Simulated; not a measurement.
Values are calculated unless marked as measured or tabulated.
Q: Ionisation of the seaborgium ion Sg+, [Rn] 5f14 6d3 7s2, to [Rn] 5f14 6d3 7s1 as the strength of local exchange is varied. Code: a radial shooting solver on a logarithmic mesh with Libxc functionals. Model: scalar-relativistic Kohn-Sham, Slater X-alpha exchange (alpha = 2/3 is LDA exchange), no correlation, spin-polarised, spherical densities, point nucleus; open shells are filled with parallel spins first (spin-orbit coupling, left out, can overturn this in heavy ions).

alpha  E(Sg+) (hartree)  exchange (hartree)  IE (eV)  -e of the level emptied (eV)  <r> of it (bohr)
0.638       -40477.5779           -558.7645   15.300                   12.094 (7s)             2.874
0.646       -40484.6653           -565.8746   15.350                   12.148 (7s)             2.871
0.667       -40503.2760           -584.5505   15.483                   12.290 (7s)             2.862
0.859       -40673.8460           -756.1184   16.745                   13.654 (7s)             2.780
0.891       -40702.3471           -784.8560   16.963                   13.891 (7s)             2.767
0.929       -40736.2190           -819.0349   17.225                   14.177 (7s)             2.751
0.949       -40754.0581           -837.0469   17.364                   14.328 (7s)             2.743
?           -40426.2328           -507.2934   14.939                   11.709 (7s)             2.899

Which alpha was used in the last row?

A: alpha = 0.58. NIST Atomic Spectra Database: 17.1 +/- 0.5 eV (semi-empirical). The Delta-SCF value meets it near alpha = 0.91. Open shells are spherical and high-spin; term and fine-structure splittings are not resolved. Spin-orbit splitting is averaged out at the scalar-relativistic level.

Timing: 16 timed runs behind this took 0.49 to 0.52 s of wall time each (median 0.51 s), on one thread (processor not recorded).
